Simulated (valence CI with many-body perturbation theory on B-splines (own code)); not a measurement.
The numbers below are computed, except where a source is named.
Basis-set convergence for Mc LXXVI

Level of theory: valence CI with perturbative core correlation (CI+MBPT): four valence electrons over a frozen Dirac-Fock core [Kr], radial functions for each j: 7 s, 7 p, 8 d, 6 f, 4 g, 1 h, with the one-electron correlation potential Σ1 (screened to all orders), the two-electron term Σ2, the three-electron term Σ3, Breit, model QED; selected single and double excitations, second order for the rest (own B-spline code, finite nucleus).

No measured spectrum was set against this ion. As an estimate, large intervals hold to a few tenths of a per cent, small ones and those within an open d or f shell to about a per cent. The list stops below the first excitations out of the core. Only levels of the ground parity were solved; by the run's estimate the other parity begins above the list, which can be wrong where configurations are misplaced. The start configuration was taken from a lighter ion of the sequence.

The reference run has the lowest level (4d3/2^4) J=0 and an ionisation energy of 6034.69 eV. Its largest variational space holds 13771 state functions.

Levels are named by their leading jj configuration (3d3/2^4 stands for four electrons in 3d with j = 3/2), which in mixed levels can hold well under half, so a name can repeat and another be missing.

Changed runs:
A. basis 6 s, 6 p, 5 d, 5 f, 1 g
B. basis 5 s, 5 p, 4 d, 4 f

Excitation energies of the reference run in cm⁻¹, and shifts in cm⁻¹:

| Level | Reference | A | B |
| --- | --- | --- | --- |
| (4d3/2^3 4d5/2) J=1 | 1404550 | -272 | -578 |
| (4d3/2^3 4d5/2) J=4 | 1476840 | -19 | +248 |
| (4d3/2^3 4d5/2) J=2 | 1502270 | -69 | +524 |
| (4d3/2^3 4d5/2) J=3 | 1518030 | -52 | +565 |
| Ionisation energy (eV) | 6034.69 | -0.07 | -0.16 |

Time and hardware: 3 timed runs behind this needed 42 to 58 s of wall time each, on one thread of Arm Neoverse N1. The hosts were shared with other jobs, which can slow a run.
